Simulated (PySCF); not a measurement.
Someone meant to run CCSD/STO-3G run with PySCF on C2Cl3 (SMILES Cl[C]=C(Cl)Cl), doublet (typed; the unrestricted solution is spin-contaminated), at a GFN2-xTB geometry.

The PySCF input:
```python
from pyscf import gto, scf, cc

mol = gto.Mole()
mol.atom = '''
    C    -0.01280289    0.20464514    1.02473773
    C     0.00168582    0.32335442   -0.26381268
    Cl   -0.02139799   -0.94010326    2.18439863
    Cl    0.02057196   -1.07353155   -1.37258546
    Cl    0.00474969    1.82728202   -1.08037495
'''
mol.basis = 'sto-3g'
mol.spin = 1
mol.verbose = 4
mol.build()

mf = scf.UHF(mol)
mf.kernel()

mycc = cc.CCSD(mf, frozen=32)
mycc.kernel()
print('E(CCSD) = %.10f' % mycc.e_tot)
```

Output, abridged:

```
direct_scf_tol = 1e-13
number electrons alpha = 32  beta = 31
Set gradient conv threshold to 3.16228e-05
init E= -1438.48516095582

cycle= 1 E= -1438.28525041888  delta_E=  0.2  |g|= 0.336  |ddm|= 2.54
cycle= 2 E= -1438.38601048757  delta_E= -0.101  |g|= 0.134  |ddm|= 0.816
cycle= 3 E= -1438.40199292851  delta_E= -0.016  |g|= 0.0444  |ddm|= 0.247
cycle= 4 E= -1438.40595538663  delta_E= -0.00396  |g|= 0.0259  |ddm|= 0.145
cycle= 5 E= -1438.4072790461  delta_E= -0.00132  |g|= 0.0203  |ddm|= 0.0601
cycle= 6 E= -1438.40903970563  delta_E= -0.00176  |g|= 0.0194  |ddm|= 0.0792
cycle= 7 E= -1438.41201004975  delta_E= -0.00297  |g|= 0.0176  |ddm|= 0.14
cycle= 8 E= -1438.41136983447  delta_E= 0.00064  |g|= 0.0338  |ddm|= 0.637
cycle= 9 E= -1438.41437783606  delta_E= -0.00301  |g|= 0.0135  |ddm|= 0.509
cycle= 10 E= -1438.41585027027  delta_E= -0.00147  |g|= 0.00738  |ddm|= 0.12
cycle= 11 E= -1438.41629241219  delta_E= -0.000442  |g|= 0.00116  |ddm|= 0.116
cycle= 12 E= -1438.41629991832  delta_E= -7.51e-06  |g|= 0.00039  |ddm|= 0.0177
cycle= 13 E= -1438.41630087947  delta_E= -9.61e-07  |g|= 7.41e-05  |ddm|= 0.00527
cycle= 14 E= -1438.41630089444  delta_E= -1.5e-08  |g|= 5.01e-05  |ddm|= 0.000277
cycle= 15 E= -1438.41630090258  delta_E= -8.14e-09  |g|= 3.4e-05  |ddm|= 0.000972
cycle= 16 E= -1438.41630090986  delta_E= -7.28e-09  |g|= 9.02e-06  |ddm|= 0.000515
cycle= 17 E= -1438.41630091004  delta_E= -1.87e-10  |g|= 7.19e-06  |ddm|= 2.11e-05
Extra cycle  E= -1438.41630091017  delta_E= -1.25e-10  |g|= 5.78e-06  |ddm|= 1.68e-05
converged SCF energy = -1438.41630091017  <S^2> = 1.0787962  2S+1 = 2.3054685

******** <class 'pyscf.cc.uccsd.UCCSD'> ********
CC2 = 0
CCSD nocc = (np.int64(0), np.int64(-1)), nmo = (5, 5)
frozen orbitals 32
max_cycle = 50
direct = 0
conv_tol = 1e-07
conv_tol_normt = 1e-06
diis_space = 6
diis_start_cycle = 0
diis_start_energy_diff = 1e+09
Traceback (most recent call last):
  File "input.py", line 20, in <module>
    mycc.kernel()
  File "site-packages/pyscf/cc/uccsd.py", line 598, in kernel
  File "site-packages/pyscf/cc/uccsd.py", line 614, in ccsd
  File "site-packages/pyscf/cc/ccsd.py", line 1100, in ccsd
  File "site-packages/pyscf/cc/uccsd.py", line 687, in ao2mo
  File "site-packages/pyscf/cc/uccsd.py", line 937, in _make_eris_incore
ValueError: cannot reshape array of size 4 into shape (6,6)
```

### Question
Diagnose this run.

### Answer
`frozen` counts orbitals, not electrons. With 32 alpha and 31 beta electrons, `frozen=32` freezes every occupied orbital and one empty beta orbital as well, so the log shows active occupied counts of 0 and -1. The run stops with an error: `ValueError: cannot reshape array of size 4 into shape (6,6)`. Mend: give the number of core orbitals, or none as in the mended run.
```diff
-mycc = cc.CCSD(mf, frozen=32)
+mycc = cc.CCSD(mf)
 mycc.kernel()
```
The mended run converges to -1438.56945 Eh.
